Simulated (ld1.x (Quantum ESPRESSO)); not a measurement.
# Building the PAW potential for Cr (PBEsol, scalar-relativistic).

The input file (ld1.x (Quantum ESPRESSO) 7.5):

```
&input
   title='Cr', zed=24., rel=1, dft='PBESOL', iswitch=3,
   config='[Ar] 3d5 4s0 4p1 4f-2',
   nld=4, rlderiv=3.35, eminld=-5.0, emaxld=5.0, deld=0.02
 /
 &inputp
   pseudotype=3, lpaw=.true., tm=.true., lloc=-1, rcloc=3.05,
   nlcc=.true., rcore=1.25,
   which_augfun='BG', rmatch_augfun=1.70,
   file_pseudopw='Cr.UPF', file_wfcaegen='ae.wfc', file_wfcncgen='nc.wfc', file_beta='beta', file_chi='chi', file_wfcusgen='us.wfc'
 /
8
4S  1  0   0.00   0.00  2.45  3.10  0.0
4S  1  0   0.00   0.70  2.45  3.10  0.0
3P  2  1   6.00   0.00  1.65  1.80  0.0
4P  3  1   1.00   0.00  1.65  1.80  0.0
3D  3  2   5.00   0.00  2.00  2.30  0.0
3D  3  2   0.00   1.75  2.00  2.30  0.0
4F  4  3  -2.00   0.35  2.60  3.05  0.0
4F  4  3  -2.00   2.10  2.60  3.05  0.0
 &test
   configts(1)='3p6 3d5 4s0 4p1'
 /
```

Command:

```bash
ld1.x < Cr.in > Cr.out
```

Output (shortened: banner, matrices, multipoles, cross overlaps and the repeated all-electron block are left out):

```
Program LD1 v.7.5
     --------------------------- All-electron run ----------------------------

     Cr
     scalar relativistic calculation

     atomic number is 24.00
     dft =PBESOL   lsd =0 sic =0 latt =0  beta=0.20 tr2=1.0E-14
     Exchange-correlation= PBESOL
                           (   1   4  10   8   0   0   0)
     mesh =1183 r(mesh) =  99.18097 a.u. xmin = -7.00 dx = 0.01250
     1 Ry =  13.60569312 eV, c = 137.03599908

     n l     nl                  e(Ry)          e(Ha)          e(eV)
     1 0     1S 1( 2.00)      -431.8597      -215.9299     -5875.7509
     2 0     2S 1( 2.00)       -49.0683       -24.5342      -667.6084
     2 1     2P 1( 6.00)       -41.2745       -20.6372      -561.5679
     3 0     3S 1( 2.00)        -5.5250        -2.7625       -75.1709
     3 1     3P 1( 6.00)        -3.4363        -1.7182       -46.7536
     3 2     3D 1( 5.00)        -0.3149        -0.1574        -4.2840
     4 0     4S 1( 0.00)        -0.3636        -0.1818        -4.9464
     4 1     4P 1( 1.00)        -0.1268        -0.0634        -1.7257

     final scf error:  7.9E-15 reached in  32 iterations

     Etot =   -2098.676089 Ry,   -1049.338045 Ha,  -28553.942833 eV

     Ekin =    2119.656864 Ry,    1059.828432 Ha,   28839.400823 eV
     Encl =   -5008.490181 Ry,   -2504.245091 Ha,  -68143.980419 eV
     Eh   =     885.111643 Ry,     442.555821 Ha,   12042.557387 eV
     Exc  =     -94.954415 Ry,     -47.477207 Ha,   -1291.920625 eV

     normalization and overlap integrals

     s(1S/1S) =  1.000000  <r> =   0.0636  <r2> =    0.0054  r(max) =   0.0417
     s(2S/2S) =  1.000000  <r> =   0.2934  <r2> =    0.1017  r(max) =   0.2428
     s(2P/2P) =  1.000000  <r> =   0.2600  <r2> =    0.0832  r(max) =   0.1988
     s(3S/3S) =  1.000000  <r> =   0.9033  <r2> =    0.9433  r(max) =   0.7764
     s(3P/3P) =  1.000000  <r> =   0.9674  <r2> =    1.1070  r(max) =   0.7961
     s(3D/3D) =  1.000000  <r> =   1.4685  <r2> =    3.0489  r(max) =   0.8369
     s(4S/4S) =  1.000000  <r> =   3.3483  <r2> =   13.0552  r(max) =   2.7100
     s(4P/4P) =  1.000000  <r> =   4.8620  <r2> =   28.0463  r(max) =   3.7979

     ------------------------ End of All-electron run ------------------------

     --------------------- Generating PAW atomic setup --------------------

      Generating local potential from pseudized AE potential:
      Matching radius rcloc =   3.0500

      Local pseudo, rcloc= 3.071 Estimated cut-off energy=     2.53 Ry

      Computing core charge for nlcc:

       r > 1.26 : true rho core
       r < 1.26 : rho core = a sin(br)/r    a=   1.69  b=   2.09

      Integrated core pseudo-charge :   1.36
      Wfc-us  4S rcutus= 3.071  Estimated cut-off energy=     4.88 Ry
      Wfc-us  4S rcutus= 3.071  Estimated cut-off energy=     7.94 Ry
      Wfc-us  3P rcutus= 1.817  Estimated cut-off energy=    26.00 Ry
      Wfc-us  4P rcutus= 1.817  Estimated cut-off energy=    49.35 Ry
      Wfc-us  3D rcutus= 2.275  Estimated cut-off energy=    22.49 Ry
      Wfc-us  3D rcutus= 2.275  Estimated cut-off energy=    20.12 Ry
      Wfc-us  4F rcutus= 3.071  Estimated cut-off energy=    14.88 Ry
      Wfc-us  4F rcutus= 3.071  Estimated cut-off energy=    17.09 Ry

     Required augmentation: BG   radius:    1.700000
     Message from routine us2paw:
     WARNING: using Bloechl style augmentation functions is not a good idea, as analytical overlap are not implemented in pwscf: use BESSEL or GAUSS instead.
     Message from routine us2paw:
     WARNING: using Bloechl style augmentation functions is not a good idea, as analytical overlap are not implemented in pwscf: use BESSEL or GAUSS instead.
     Message from routine us2paw:
     WARNING: using Bloechl style augmentation functions is not a good idea, as analytical overlap are not implemented in pwscf: use BESSEL or GAUSS instead.
     Message from routine us2paw:
     WARNING: using Bloechl style augmentation functions is not a good idea, as analytical overlap are not implemented in pwscf: use BESSEL or GAUSS instead.
     [... 1 repeated lines left out ...]
     WARNING: using Bloechl style augmentation functions is not a good idea, as analytical overlap are not implemented in pwscf: use BESSEL or GAUSS instead.
     [... 1 repeated lines left out ...]
     WARNING: using Bloechl style augmentation functions is not a good idea, as analytical overlap are not implemented in pwscf: use BESSEL or GAUSS instead.
     [... 1 repeated lines left out ...]
     WARNING: using Bloechl style augmentation functions is not a good idea, as analytical overlap are not implemented in pwscf: use BESSEL or GAUSS instead.
     [... 1 repeated lines left out ...]
     WARNING: using Bloechl style augmentation functions is not a good idea, as analytical overlap are not implemented in pwscf: use BESSEL or GAUSS instead.
     [... 1 repeated lines left out ...]
     WARNING: using Bloechl style augmentation functions is not a good idea, as analytical overlap are not implemented in pwscf: use BESSEL or GAUSS instead.
     [... 1 repeated lines left out ...]
     WARNING: using Bloechl style augmentation functions is not a good idea, as analytical overlap are not implemented in pwscf: use BESSEL or GAUSS instead.
     [... 1 repeated lines left out ...]
     WARNING: using Bloechl style augmentation functions is not a good idea, as analytical overlap are not implemented in pwscf: use BESSEL or GAUSS instead.
     [... 1 repeated lines left out ...]
     WARNING: using Bloechl style augmentation functions is not a good idea, as analytical overlap are not implemented in pwscf: use BESSEL or GAUSS instead.
     [... 1 repeated lines left out ...]
     WARNING: using Bloechl style augmentation functions is not a good idea, as analytical overlap are not implemented in pwscf: use BESSEL or GAUSS instead.
     [... 1 repeated lines left out ...]
     WARNING: using Bloechl style augmentation functions is not a good idea, as analytical overlap are not implemented in pwscf: use BESSEL or GAUSS instead.
     [... 1 repeated lines left out ...]
     WARNING: using Bloechl style augmentation functions is not a good idea, as analytical overlap are not implemented in pwscf: use BESSEL or GAUSS instead.
     [... 1 repeated lines left out ...]
     WARNING: using Bloechl style augmentation functions is not a good idea, as analytical overlap are not implemented in pwscf: use BESSEL or GAUSS instead.
     [... 1 repeated lines left out ...]
     WARNING: using Bloechl style augmentation functions is not a good idea, as analytical overlap are not implemented in pwscf: use BESSEL or GAUSS instead.
     [... 1 repeated lines left out ...]
     WARNING: using Bloechl style augmentation functions is not a good idea, as analytical overlap are not implemented in pwscf: use BESSEL or GAUSS instead.
     [... 1 repeated lines left out ...]
     WARNING: using Bloechl style augmentation functions is not a good idea, as analytical overlap are not implemented in pwscf: use BESSEL or GAUSS instead.
     [... 1 repeated lines left out ...]
     WARNING: using Bloechl style augmentation functions is not a good idea, as analytical overlap are not implemented in pwscf: use BESSEL or GAUSS instead.
     [... 1 repeated lines left out ...]
     WARNING: using Bloechl style augmentation functions is not a good idea, as analytical overlap are not implemented in pwscf: use BESSEL or GAUSS instead.
     [... 1 repeated lines left out ...]
     WARNING: using Bloechl style augmentation functions is not a good idea, as analytical overlap are not implemented in pwscf: use BESSEL or GAUSS instead.
     [... 1 repeated lines left out ...]
     WARNING: using Bloechl style augmentation functions is not a good idea, as analytical overlap are not implemented in pwscf: use BESSEL or GAUSS instead.
     [... 1 repeated lines left out ...]
     WARNING: using Bloechl style augmentation functions is not a good idea, as analytical overlap are not implemented in pwscf: use BESSEL or GAUSS instead.
     [... 1 repeated lines left out ...]
     WARNING: using Bloechl style augmentation functions is not a good idea, as analytical overlap are not implemented in pwscf: use BESSEL or GAUSS instead.
     [... 1 repeated lines left out ...]
     WARNING: using Bloechl style augmentation functions is not a good idea, as analytical overlap are not implemented in pwscf: use BESSEL or GAUSS instead.
     [... 1 repeated lines left out ...]
     WARNING: using Bloechl style augmentation functions is not a good idea, as analytical overlap are not implemented in pwscf: use BESSEL or GAUSS instead.
     [... 1 repeated lines left out ...]
     WARNING: using Bloechl style augmentation functions is not a good idea, as analytical overlap are not implemented in pwscf: use BESSEL or GAUSS instead.
     [... 1 repeated lines left out ...]
     WARNING: using Bloechl style augmentation functions is not a good idea, as analytical overlap are not implemented in pwscf: use BESSEL or GAUSS instead.
     [... 1 repeated lines left out ...]
     WARNING: using Bloechl style augmentation functions is not a good idea, as analytical overlap are not implemented in pwscf: use BESSEL or GAUSS instead.
     Gaussians generated with zeta:    11.690365

     Estimated PAW energy = -195.389920 Ryd

     ------------------- End of pseudopotential generation -------------------

     Computing logarithmic derivative in   3.33081
     Computing logarithmic derivative in   3.33081
     Computing the partial wave expansion
     R is outside the sphere for l=    0 j= 0.00
     R is outside the sphere for l=    0 j= 0.00
     R is outside the sphere for l=    1 j= 0.00
     R is outside the sphere for l=    1 j= 0.00
     R is outside the sphere for l=    2 j= 0.00
     R is outside the sphere for l=    2 j= 0.00
     R is outside the sphere for l=    3 j= 0.00
     R is outside the sphere for l=    3 j= 0.00

     ---------------------- Testing the pseudopotential ----------------------

     Cr
     scalar relativistic calculation

     atomic number is 24.00   valence charge is 12.00
     dft = SLA  PW   PSX  PSC   lsd =0 sic =0 latt =0  beta=0.20 tr2=1.0E-14
     mesh =1183 r(mesh) =  99.18097 xmin = -7.00 dx = 0.01250

     n l     nl             e AE (Ry)        e PS (Ry)    De AE-PS (Ry)
     2 1     3P   1( 6.00)       -3.43633       -3.43633       -0.00000
     3 2     3D   1( 5.00)       -0.31487       -0.31487       -0.00000
     1 0     4S   1( 0.00)       -0.36355       -0.36355        0.00000
     3 1     4P   1( 1.00)       -0.12683       -0.12684        0.00000

     eps = 7.0E-16  iter =  6

     Etot =   -2098.676089 Ry,   -1049.338045 Ha,  -28553.942833 eV
     Etotps =  -195.389920 Ry,     -97.694960 Ha,   -2658.415289 eV

     Ekin =     157.148464 Ry,      78.574232 Ha,    2138.113775 eV
     Encl =    -359.434746 Ry,    -179.717373 Ha,   -4890.358849 eV
     Ehrt =     101.850785 Ry,      50.925392 Ha,    1385.750520 eV
     Ecxc =     -94.954423 Ry,     -47.477211 Ha,   -1291.920735 eV
     (Ecc =      -1.128009 Ry,      -0.564004 Ha,     -15.347340 eV)

     ---------------------- End of pseudopotential test ----------------------
```

Generation and configuration tests took about 1.5 s on one core of a shared server CPU.

Transferability test of the new file with ld1.x, input:

```
&input
   title='Cr', zed=24., rel=1, dft='PBESOL', iswitch=2,
   config='[Ar] 3d5 4s0 4p1 4f-2'
 /
 &test
   file_pseudo='Cr.UPF', nconf=8,
   configts(1)='3p6 3d5 4s0 4p1',
   configts(2)='3p6 3d5 4s1 4p0',
   configts(3)='3p6 3d5 4s0 4p0',
   configts(4)='3p6 3d4 4s0 4p0',
   configts(5)='3p6 3d2 4s0 4p0',
   configts(6)='3p6 3d5.5 4s0.5 4p0',
   configts(7)='3p6 3d4 4s1 4p1',
   configts(8)='3p5 3d5 4s1 4p0'
 /
```

```bash
ld1.x < Cr.test.in > Cr.test.out
```

Pseudopotential blocks of its output, shortened (energy terms left out):

```
     ---------------------- Testing the pseudopotential ----------------------

     n l     nl             e AE (Ry)        e PS (Ry)    De AE-PS (Ry)
     2 1     3P   1( 6.00)       -3.43633       -3.43633       -0.00000
     3 2     3D   1( 5.00)       -0.31487       -0.31487       -0.00000
     1 0     4S   1( 0.00)       -0.36355       -0.36355        0.00000
     3 1     4P   1( 1.00)       -0.12683       -0.12684        0.00000

     eps = 7.0E-16  iter =  6

     Etot =   -2098.676089 Ry,   -1049.338045 Ha,  -28553.942833 eV
     Etotps =  -195.389920 Ry,     -97.694960 Ha,   -2658.415289 eV

     ---------------------- End of pseudopotential test ----------------------
```

The test run then stopped with an error in new_paw_hamiltonian: “negative rho”.
